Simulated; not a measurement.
## Nudged elastic band run: GeH4O

The input (input.yaml):

```yaml
crystal:
  periodic: [false, false, false]
  atoms:
    - { symbol: Ge, position_ang: [-0.059752, 0.165931, -1.108807] }
    - { symbol: O, position_ang: [-1.174331, -1.046553, -0.319004] }
    - { symbol: H, position_ang: [1.217895, 0.920465, 1.371492] }
    - { symbol: H, position_ang: [-0.795821, 1.403814, -0.369754] }
    - { symbol: H, position_ang: [1.749609, 0.505396, 1.033357] }
    - { symbol: H, position_ang: [-0.937699, -1.949154, -0.607285] }
magnetization:
  spin_polarized: true
basis:
  gaussian: { orbitals: def2-mTZVP }
hamiltonian:
  xc: pbe
  dispersion: d4
neb:
  order_check: false
  images: 7
  f_tol: 0.05
  max_iterations: 60
  final_atoms:
    - { symbol: Ge, position_ang: [0.36472644, 0.60666165, -1.1453955] }
    - { symbol: O, position_ang: [-0.73748295, -0.78792515, 0.28399456] }
    - { symbol: H, position_ang: [-0.34650209, -0.53389752, 1.14343165] }
    - { symbol: H, position_ang: [-0.41739848, 1.78997346, -0.3773665] }
    - { symbol: H, position_ang: [1.52511219, 0.60779323, -0.00615093] }
    - { symbol: H, position_ang: [-0.38855412, -1.68270667, 0.10148573] }
  initial_path:
    images:
      - { positions_ang: [[-0.059752, 0.165931, -1.108807], [-1.174331, -1.046553, -0.319004], [1.217895, 0.920465, 1.371492], [-0.795821, 1.403814, -0.369754], [1.749609, 0.505396, 1.033357], [-0.937699, -1.949154, -0.607285]] }
      - { positions_ang: [[0.03662043, 0.28160451, -1.09992468], [-1.06372039, -0.99606332, -0.20700379], [0.9736361, 0.62478536, 1.2057277], [-0.74230327, 1.48770428, -0.35648193], [1.61834691, 0.50385258, 0.91119769], [-0.82267879, -1.90198441, -0.453516]] }
      - { positions_ang: [[0.13299287, 0.39727801, -1.09104237], [-0.95310977, -0.94557364, -0.09500358], [0.7293772, 0.32910572, 1.03996341], [-0.68878554, 1.57159456, -0.34320985], [1.48708482, 0.50230917, 0.78903838], [-0.70765857, -1.85481482, -0.29974699]] }
      - { positions_ang: [[0.2293653, 0.51295152, -1.08216005], [-0.84249916, -0.89508395, 0.01699664], [0.4851183, 0.03342608, 0.87419911], [-0.63526781, 1.65548484, -0.32993778], [1.35582273, 0.50076575, 0.66687907], [-0.59263836, -1.80764524, -0.14597799]] }
      - { positions_ang: [[0.32573774, 0.62862502, -1.07327774], [-0.73188855, -0.84459427, 0.12899685], [0.2408594, -0.26225355, 0.70843481], [-0.58175009, 1.73937512, -0.3166657], [1.22456064, 0.49922233, 0.54471976], [-0.47761815, -1.76047565, 0.00779102]] }
      - { positions_ang: [[0.33548491, 0.62313418, -1.09130718], [-0.73328715, -0.83042699, 0.16774627], [0.09401903, -0.33016454, 0.81718402], [-0.54066218, 1.7520247, -0.3318409], [1.29969853, 0.52636506, 0.40700209], [-0.45535214, -1.7410334, 0.0312147]] }
      - { positions_ang: [[0.34523209, 0.61764334, -1.10933662], [-0.73468575, -0.81625971, 0.2064957], [-0.05282134, -0.39807554, 0.92593323], [-0.49957428, 1.76467429, -0.3470161], [1.37483642, 0.55350778, 0.26928442], [-0.43308613, -1.72159116, 0.05463837]] }
      - { positions_ang: [[0.35497927, 0.61215249, -1.12736606], [-0.73608435, -0.80209243, 0.24524513], [-0.19966171, -0.46598653, 1.03468244], [-0.45848638, 1.77732387, -0.3621913], [1.4499743, 0.58065051, 0.13156674], [-0.41082013, -1.70214891, 0.07806205]] }
      - { positions_ang: [[0.36472644, 0.60666165, -1.1453955], [-0.73748295, -0.78792515, 0.28399456], [-0.34650209, -0.53389752, 1.14343165], [-0.41739848, 1.78997346, -0.3773665], [1.52511219, 0.60779323, -0.00615093], [-0.38855412, -1.68270667, 0.10148573]] }
```

Launched with:

```bash
$ dft run input.yaml --threads 2 --pin off --max-ram 3072MiB --backend cpu --events-out ev --progress --plain --runs-dir out
```

Output, in part (warnings, iteration lines, the closing report on the highest movable image, with atoms numbered from 0):

```
NEB end point (image 0): max|allowed force component| = 1.279e-2 eV/Å (the criterion of neb.relax_end_points is 1.000e-2)
NEB end point (image 8): max|allowed force component| = 2.104e-2 eV/Å (the criterion of neb.relax_end_points is 1.000e-2)
NEB iter   1: max|band force component| = 2.374e0 eV/Å  barrier→ = 1.1594 eV  barrier← = 1.0334 eV  Δτ_max = 0.2000 Å  (267 SCF iters)
NEB iter   2: max|band force component| = 2.886e0 eV/Å  barrier→ = 1.0664 eV  barrier← = 0.9403 eV  Δτ_max = 0.1016 Å  (224 SCF iters)
NEB iter   3: max|band force component| = 8.979e-1 eV/Å  barrier→ = 1.0745 eV  barrier← = 0.9484 eV  Δτ_max = 0.2000 Å  (218 SCF iters)
NEB iter   4: max|band force component| = 2.363e0 eV/Å  barrier→ = 1.1004 eV  barrier← = 0.9744 eV  Δτ_max = 0.0995 Å  (219 SCF iters)
NEB iter   5: max|band force component| = 9.461e-1 eV/Å  barrier→ = 1.1235 eV  barrier← = 0.9975 eV  Δτ_max = 0.1237 Å  (210 SCF iters)
NEB iter   6: max|band force component| = 8.608e-1 eV/Å  barrier→ = 1.0486 eV  barrier← = 0.9226 eV  Δτ_max = 0.0609 Å  (213 SCF iters)
NEB iter   7: max|band force component| = 4.271e-1 eV/Å  barrier→ = 1.0087 eV  barrier← = 0.8827 eV  CI = image 5  Δτ_max = 0.2000 Å  (209 SCF iters)
NEB iter   8: max|band force component| = 2.821e0 eV/Å  barrier→ = 0.9925 eV  barrier← = 0.8665 eV  CI = image 5  Δτ_max = 0.0990 Å  (215 SCF iters)
NEB iter   9: max|band force component| = 3.261e-1 eV/Å  barrier→ = 0.9850 eV  barrier← = 0.8590 eV  CI = image 5  Δτ_max = 0.0831 Å  (208 SCF iters)
NEB iter  10: max|band force component| = 2.123e-1 eV/Å  barrier→ = 0.9830 eV  barrier← = 0.8570 eV  CI = image 5  Δτ_max = 0.0687 Å  (212 SCF iters)
NEB iter  11: max|band force component| = 3.681e-1 eV/Å  barrier→ = 0.9827 eV  barrier← = 0.8567 eV  CI = image 5  Δτ_max = 0.0338 Å  (191 SCF iters)
NEB iter  12: max|band force component| = 8.519e-2 eV/Å  barrier→ = 0.9827 eV  barrier← = 0.8566 eV  CI = image 5  Δτ_max = 0.0115 Å  (175 SCF iters)
NEB iter  13: max|band force component| = 3.489e-2 eV/Å  barrier→ = 0.9826 eV  barrier← = 0.8566 eV  CI = image 5  Δτ_max = 0.0000 Å  (380 SCF iters)
Total energy: -58618.39393322 eV, -2154.1862440712 hartree
Atom 0 at     0.243722     0.512772    -1.051648 Å, force     0.001155     0.002497    -0.005203 eV/Å
Atom 1 at    -0.751196    -0.774552     0.201775 Å, force    -0.006883    -0.005940    -0.002111 eV/Å
Atom 2 at     0.406774    -0.193674     0.709598 Å, force     0.005475    -0.000015     0.005941 eV/Å
Atom 3 at    -0.570072     1.731285    -0.391900 Å, force    -0.000653     0.000148     0.000190 eV/Å
Atom 4 at     1.168625     0.405702     0.593171 Å, force     0.001491     0.001194     0.000253 eV/Å
Atom 5 at    -0.497952    -1.681633    -0.060997 Å, force    -0.000585     0.002115     0.000930 eV/Å
Dipole moment:     0.164113    -0.195813    -0.138683 e Å
```

It converged. A vibrational analysis at the climbing image gives one clearly imaginary mode, 1076i cm⁻¹: a first-order saddle point. The orbitals stay closed-shell, which can raise the energy where a bond breaks towards radicals; this wasn't checked here.

Final band (atoms are numbered from 1 in the order of the input):

```csv
image,path coordinate (Å),energy (eV),H3–H5 (Å),Ge1–H5 (Å),O2–H3 (Å)
0,0.00,0.00,0.75,2.82,3.53
1,0.48,0.01,0.75,2.98,3.16
2,0.96,0.03,0.75,2.91,2.69
3,1.44,0.14,0.76,2.57,2.29
4,1.92,0.49,0.78,2.19,1.89
5,2.40,0.98,0.98,1.89,1.39
6,2.85,0.40,1.46,1.71,1.03
7,3.30,0.16,2.03,1.64,0.98
8,3.75,0.13,2.48,1.63,0.98
```

The run took 94 s on 2 threads of Arm Neoverse V2, on a shared host, peak memory 0.14 GiB.
